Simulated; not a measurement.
Problem. Successive ionisation energies (eV) of one element, from differences of total energies of ions in their ground configurations, starting at charge 88: 12732.4, 12895.5, 13235.1, 13407.6, 30964, 31400, 31822, 32409, 32853, 33284, 33887. Calculated with a radial shooting solver on a logarithmic mesh with Libxc functionals: non-relativistic Kohn-Sham, TPSS, spin-polarised, spherical densities, point nucleus; open shells are filled with parallel spins first (spin-orbit coupling, left out, can overturn this in heavy ions); meta-GGA in the generalised Kohn-Sham scheme; relativity is left out, which matters for an element this heavy. Which element is it?

Solution. Nobelium (Z = 102). The first species listed is No88+ in [Ne] 3s2 3p2, the last No98+ in [He] 2s2.

Timing: 12 timed runs behind this needed 0.04 to 0.1 s of wall time each (median 0.08 s), on one thread (processor not recorded).
